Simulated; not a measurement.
A set of 12 reactions (isomerisation), with CCSD(T)/CBS values in kJ/mol:

```csv
reaction,ΔE
`O=CB(F)[SiH3]` → `FB1OC[SiH2]1`,-155.6
`FCC=C=S` → `FC1C=C1S`,90.7
`CC(C)(C)O` → `CCCOC`,72.0
`C=C([SiH3])C[SiH3]` → `C=C(C)[SiH2][SiH3]`,-8.1
`B[SiH](C)N=C` → `C=C([SiH3])BN`,-167.8
`C#C[SiH2]C[SiH3]` → `C#CC([SiH3])[SiH3]`,62.3
`FC1=[CH][SnH2][CH2]1` → `C[C]1=[C](F)[SnH2]1`,121.1
`[AlH2][SiH]([SiH3])[SiH3]` → `[AlH2][SiH2][SiH2][SiH3]`,-0.5
`N[Si@@H]1[SiH2][C@H]1F` → `CN1[SiH2][SiH]1F`,-280.0
`CN=C=C=N` → `NC1=C=CN1`,135.8
`C=C([SiH3])C[SiH3]` → `CC1([SiH3])C[SiH2]1`,26.1
`NB(O)CF` → `NBOCF`,45.3
```

Gas-phase electronic energies from the program, PBE0-D4/def2-TZVP geometries. CCSD(T)/CBS is the MP2 limit (def2-TZVPP, def2-QZVPP) plus CCSD(T) − MP2 in def2-TZVPP, frozen cores. Functionals use def2-TZVPP. B3LYP here is the variant with VWN-RPA as its local correlation; programs differ in this. Elements past krypton have def2 core potentials. For Sn outer-core shells are correlated without core-valence functions, which leaves a few kJ/mol of doubt a bond. Each species was taken in one conformer, which may not be the lowest. Close contacts that the SMILES don't draw, and that count in the energies: H···Al 2.01 Å in `[AlH2][SiH2][SiH2][SiH3]`; H···Si 1.63 Å in `N[Si@@H]1[SiH2][C@H]1F`.

**Question.** Give the mean, mean absolute and largest difference (level minus CCSD(T)/CBS, kJ/mol) for: PBE-D4, r2SCAN-D4, B3LYP-D4, PBE, B3LYP, HF/def2-TZVPP, MP2/def2-TZVPP, SCS-MP2/def2-TZVPP, CCSD/def2-TZVPP, CCSD(T)/def2-TZVPP, MP2/def2-QZVPP, HF/CBS(def2), MP2/CBS(def2), CCSD/CBS(def2). (Estimate.)

**Answer.** The program gave:
```json
{"level": "PBE-D4", "mean": "-2.3", "mean absolute": "10.3", "largest": "27.4"}
{"level": "r2SCAN-D4", "mean": "-1.8", "mean absolute": "5.5", "largest": "16.0"}
{"level": "B3LYP-D4", "mean": "3.5", "mean absolute": "9.4", "largest": "33.4"}
{"level": "PBE", "mean": "-2.1", "mean absolute": "10.4", "largest": "26.1"}
{"level": "B3LYP", "mean": "4.0", "mean absolute": "11.3", "largest": "36.9"}
{"level": "HF/def2-TZVPP", "mean": "4.5", "mean absolute": "15.7", "largest": "34.3"}
{"level": "MP2/def2-TZVPP", "mean": "-3.0", "mean absolute": "5.1", "largest": "-16.7"}
{"level": "SCS-MP2/def2-TZVPP", "mean": "0.5", "mean absolute": "5.5", "largest": "-16.8"}
{"level": "CCSD/def2-TZVPP", "mean": "1.4", "mean absolute": "3.3", "largest": "6.4"}
{"level": "CCSD(T)/def2-TZVPP", "mean": "1.2", "mean absolute": "2.9", "largest": "8.2"}
{"level": "MP2/def2-QZVPP", "mean": "-3.8", "mean absolute": "6.2", "largest": "-18.3"}
{"level": "HF/CBS(def2)", "mean": "4.1", "mean absolute": "16.0", "largest": "34.1"}
{"level": "MP2/CBS(def2)", "mean": "-4.2", "mean absolute": "7.1", "largest": "-18.0"}
{"level": "CCSD/CBS(def2)", "mean": "0.2", "mean absolute": "2.4", "largest": "-4.3"}
```

The largest T1 diagnostic in the set is 0.016, for `CN=C=C=N` (customary mark 0.02).

CCSD(T)/CBS is a level of theory with its own doubt, and the functionals carry their triple-zeta basis error, so these figures describe this set and don't rank the functionals.

Wall times of runs on species here (8 to 15 atoms): PBE-D4/def2-TZVPP single point (23 runs), 1.6 to 5 s each; PBE0-D4/def2-TZVPP single point (23 runs), 1.6 to 6 s each; r2SCAN-D4/def2-TZVPP single point (23 runs), 3 to 10 s each; MP2/def2-QZVPP single point (23 runs), 13 to 50 s each; CCSD(T)/def2-TZVPP single point (23 runs), 67 s to 18 min each; PBE0-D4/def2-TZVP vibrational analysis (12 runs), 1.7 to 4.9 min each. They ran on 2 to 4 threads of various AMD EPYC, Arm Neoverse and Intel Xeon processors (where recorded). Some hosts were shared, and the program was a development build.
